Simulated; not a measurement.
Cost and result up the ladder for Ge₃C₄ (7 atoms). The state is a singlet with charge 0. Geometry: PBE0-D4/def2-SVP.

Cartesian coordinates in Å:
```
Ge 2.623 0.561 -0.783
Ge 0.509 1.437 -0.091
Ge -1.639 -1.747 0.425
C -1.281 1.473 0.459
C -1.524 0.219 0.479
C 0.134 -1.305 -0.099
C 1.179 -0.638 -0.391
```

The program on 4 threads of Arm Neoverse V2 on a shared host. Times are rough, and most runs start from the orbitals of an earlier one. No level here is sound enough to serve as a yardstick. Binding counts from free atoms at the same level (Ge triplet, C triplet; other spins of the atoms weren't run), without zero-point energy or a counterpoise term.

Correlated methods freeze 31 core orbitals; core or outer-core shells of Ge are correlated, in sets that lack core-valence functions. The rows differ in basis, and correlated rows in double-zeta sets carry the largest basis error. Another isomer (singlet) lies 0.58 eV lower at PBE0-D4/def2-TZVP; other spin states weren't run for this one.

Run but left out: B2PLYP/def2-TZVP (restricted singlet, unstable in another Hartree–Fock run and untested here).

Correlated methods converge slowly with the basis, most of all in double-zeta sets.

| level | functions | wall time |
| --- | --- | --- |
| LDA (SPW92)/def2-TZVP | 268 | 2.4 s |
| PBE-D4/def2-TZVP (with forces) | 268 | 4.9 s |
| PBE0-D4/def2-TZVP | 268 | 9 s |
| r2SCAN-D4/def2-TZVP | 268 | 9.5 s |
| CCSD(T)/def2-SVP | 152 | 45 s |

Task: Estimate what each level gives for the binding energy per atom (eV).

Result: 
```
                         level  binding energy per atom (eV)                        remarks
         LDA (SPW92)/def2-TZVP                          5.45  restricted SCF unstable in HF
PBE-D4/def2-TZVP (with forces)                          4.80  restricted SCF unstable in HF
             PBE0-D4/def2-TZVP                          4.55  restricted SCF unstable in HF
           r2SCAN-D4/def2-TZVP                          4.56  restricted SCF unstable in HF
              CCSD(T)/def2-SVP                          4.13        restricted SCF unstable
```
